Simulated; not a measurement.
Values are calculated unless marked as measured or tabulated.
Pu2+, configuration [Rn] 5f6. Level of theory: scalar-relativistic Kohn-Sham, revPBE, spin-polarised, spherical densities, point nucleus; open shells are filled with parallel spins first (spin-orbit coupling, left out, can overturn this in heavy ions) (a radial shooting solver on a logarithmic mesh with Libxc functionals).

Radial electron density D(r) = 4 pi r^2 rho(r):

```
   r/bohr * D(r) (the largest magnitude, 185, reaches the edge; | marks zero)
0.0005324 |  *
0.0006149 |   *
0.0007158 |    *
0.0008267 |     *
0.0009624 |      *
 0.001111 |        *
 0.001284 |         *
 0.001494 |           *
 0.001726 |             *
 0.002009 |                *
  0.00232 |                   *
 0.002701 |                      *
 0.003119 |                         *
 0.003603 |                            *
 0.004194 |                               *
 0.004844 |                                  *
 0.005639 |                                     *
 0.006512 |                                       *
 0.007521 |                                        *
 0.008755 |                                        *
  0.01011 |                                       *
  0.01177 |                                     *
  0.01359 |                                    *
   0.0157 |                                   *
  0.01828 |                                   *
  0.02111 |                                     *
  0.02457 |                                         *
  0.02838 |                                              *
  0.03304 |                                                   *
  0.03816 |                                                      *
  0.04407 |                                                      *
   0.0513 |                                                   *
  0.05924 |                                              *
  0.06897 |                                           *
  0.07965 |                                            *
  0.09199 |                                                *
   0.1071 |                                                    *
   0.1237 |                                                    *
    0.144 |                                              *
   0.1663 |                                      *
   0.1936 |                                *
   0.2236 |                                 *
   0.2582 |                                     *
   0.3006 |                                     *
   0.3471 |                                *
   0.4041 |                       *
   0.4667 |                *
    0.539 |            *
   0.6275 |            *
   0.7246 |           *
   0.8436 |        *
   0.9743 |      *
    1.125 |    *
     1.31 |   *
    1.513 |  *
    1.761 | *
    2.034 | *
    2.368 |*
    2.734 *
    3.158 *
    3.676 *
    4.246 *
    4.943 *
    5.708 *
```

D(r) has 4 maxima, at r = 0.00821, 0.0410, 0.115, 0.282 bohr, and minima at 0.0167, 0.0724, 0.201 bohr, inside which lie 1.84, 10.80, 30.08 electrons.

Timing: the calculation behind this took 0.52 s on one thread (processor not recorded).
